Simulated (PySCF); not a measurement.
**Telling isomers of C8H7F3O apart by NMR**

- geometry: GFN2-xTB
- PBE0/pcSseg-1 with gauge-including orbitals
- code: PySCF 2.14
- a single conformation, gas phase, relativity neglected, averaged over atoms made equivalent by symmetry, fast rotation or ring inversion

Referencing at the same level of theory: TMS for 1H (σref 31.72) and 13C (σref 186.93). Splittings of carbon signals by F and P are missing where no couplings were computed. Where no couplings were computed, multiplicities follow the n + 1 count of equivalent neighbours, and m marks all less simple cases (inequivalent or close neighbours, rings, F or P nearby). Shifts are as computed. Against solution values, carbons near 30 ppm lie about +3 ppm off and those near 130 ppm about +5 ppm. Of 1211 compounds with measured shifts, 218 miss one by over three times the rms of a fit or turn the order of signals round; such compounds aren't used in these exercises. OH and NH positions are gas-phase values without hydrogen bonding to other molecules.

(1) Tabulate the signals of `C=C1C(C(F)(F)F)=C/C1=C/OC`, `O[C@@H](c1ccccc1)C(F)(F)F`, `Oc1ccc(CC(F)(F)F)cc1` and their relative energies.

(2) What is the quickest way to tell O[C@@H](c1ccccc1)C(F)(F)F from Oc1ccc(CC(F)(F)F)cc1?

(3) What is the quickest way to tell C=C1C(C(F)(F)F)=C/C1=C/OC from O[C@@H](c1ccccc1)C(F)(F)F?

(4) What is the quickest way to tell C=C1C(C(F)(F)F)=C/C1=C/OC from Oc1ccc(CC(F)(F)F)cc1?

Results:

(1) 
| SMILES | carbon types | δC | δH | E rel. (kcal/mol) |
| --- | --- | --- | --- | --- |
| C=C1C(C(F)(F)F)=C/C1=C/OC | 4×C 2×CH 1×CH2 1×CH3 | 151.3, 148.2, 146.1, 143.1, 130.0, 124.6, 108.3, 61.0 | 7.19 (m, 1H), 6.26 (s, 1H), 5.48 (m, 1H), 5.40 (m, 1H), 3.88 (s, 3H) | 79.5 |
| O[C@@H](c1ccccc1)C(F)(F)F | 2×C 6×CH | 139.1, 135.1, 134.1, 134.0, 133.7, 79.0 | 7.95 (d, 2H), 7.75 (m, 2H), 7.75 (m, 1H), 5.16 (m, 1H), 1.98 (br s, 1H) | 7.6 |
| Oc1ccc(CC(F)(F)F)cc1 | 3×C 4×CH 1×CH2 | 163.7, 138.2, 134.9, 126.9, 119.1, 44.8 | 7.54 (d, 2H), 6.98 (d, 2H), 4.36 (br s, 1H), 3.19 (m, 2H) | 0.0 |

Energies are electronic energies at PBE0/pcSseg-1 on these geometries, without zero-point or thermal terms, each for the one conformer computed, which needn't be the lowest.

(2) Both give the same number of carbon signals, but DEPT or the intensities differ. The first has an sp3 CH bonded to O, on an aromatic ring at 79.0 ppm, the second an sp3 CH2 on an aromatic ring at 44.8 ppm. Their most deshielded carbons lie at 139.1 and 163.7 ppm. In the proton spectra the most deshielded non-exchanging signals are 7.95 (d, 2H) and 7.54 (d, 2H).

(3) Count the carbon signals: 8 against 6. The first has a terminal =CH2 carbon at 108.3 ppm, the second an sp3 CH bonded to O, on an aromatic ring at 79.0 ppm. Their most deshielded carbons lie at 151.3 and 139.1 ppm. In the proton spectra the most deshielded non-exchanging signals are 7.19 (m, 1H) and 7.95 (d, 2H).

(4) Count the carbon signals: 8 against 6. The first has a terminal =CH2 carbon at 108.3 ppm, the second an sp3 CH2 on an aromatic ring at 44.8 ppm. Their most deshielded carbons lie at 151.3 and 163.7 ppm.

Timing: 3 timed runs behind this (PBE0/pcSseg-1 NMR shielding; inputs of 19 atoms) took 48 to 55 s of wall time each, on one thread (processor not recorded).
